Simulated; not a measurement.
Reactions of C2H5NOZn (`[NH2][Zn][CH2]C=O`).

Gas-phase electronic energies from the program, PBE0-D4/def2-TZVP geometries. CCSD(T)/CBS adds triple-zeta CCSD(T) − MP2 to the extrapolated MP2 energy (def2 sets, frozen cores). This one scheme is used for every species, atoms too. DFT in def2-TZVPP. Open shells (•) are unrestricted, without spin–orbit coupling. Spin–orbit coupling would lower the free atoms: a little for C, O. Bonds to Ge, Zn are less sure, by a few kJ/mol each and by 10 to 20 or more in all where they break to atoms, as the def2 sets lack core-valence functions. Scalar relativity is left out up to krypton. Each species was taken in one conformer, which may not be the lowest.

```json
{"reaction": "`[NH2][Zn][CH2]C=O` + `N[SiH](S)Cl` → `N[Si](S)(Cl)C=O` + `[CH3][Zn][NH2]`", "PBE0-D4 (kJ/mol)": "30"}
{"reaction": "`[NH2][Zn][CH2]C=O` + HCl → `O=CCCl` + `[NH2][ZnH]`", "PBE0-D4 (kJ/mol)": "75"}
{"reaction": "`[NH2][Zn][CH2]C=O` → 2 C• + 5 H• + N• + O• + Zn (atom)", "PBE0-D4 (kJ/mol)": "3606"}
{"reaction": "`[NH2][Zn][CH2]C=O` + `CCO` → `[NH2][Zn][OH]` + `CCCC=O`", "PBE0-D4 (kJ/mol)": "-70"}
{"reaction": "`[NH2][Zn][CH2]C=O` + `[F][GeH2][SiH2]Cl` → `O=C[CH2][ZnH]` + `N[SiH](Cl)[GeH2][F]`", "PBE0-D4 (kJ/mol)": "-51"}
{"reaction": "`[NH2][Zn][CH2]C=O` + `CCCl` → `C[CH2][Zn][NH2]` + `O=CCCl`", "PBE0-D4 (kJ/mol)": "53"}
{"reaction": "`[NH2][Zn][CH2]C=O` + H₂ → `O=C[CH2][ZnH]` + NH₃", "PBE0-D4 (kJ/mol)": "-8"}
{"reaction": "`[NH2][Zn][CH2]C=O` + `OCF` → `[NH2][Zn][O]CF` + `CC=O`", "PBE0-D4 (kJ/mol)": "-40"}
{"reaction": "`[NH2][Zn][CH2]C=O` → `[CH3][Zn][O]C=N`", "PBE0-D4 (kJ/mol)": "-17"}
{"reaction": "`[NH2][Zn][CH2]C=O` + H–F → `[NH2][Zn][CH2]F` + `C=O`", "PBE0-D4 (kJ/mol)": "130"}
```

**Question.** Give the CCSD(T)/CBS values in the same order. (Best estimate.)

**Answer.** The calculation gave: 25, 77, 3587, -85, -43, 50, 2, -52, -19, 130 kJ/mol.

Largest T1 diagnostic: 0.017, for Zn (atom).

Wall-clock times of runs on species here (2 to 13 atoms): PBE0-D4/def2-TZVPP single point (24 runs), 0.05 to 7.5 s each on 2 to 4 threads; PBE0-D4/def2-TZVP vibrational analysis (19 runs), 0.15 s to 2.9 min each on 2 to 4 threads, plus one NVIDIA H100 GPU for one of the runs. They ran on various AMD EPYC, Arm Neoverse and Intel Xeon processors (where recorded). Some hosts and some GPUs were shared with other jobs. The program was a development build.
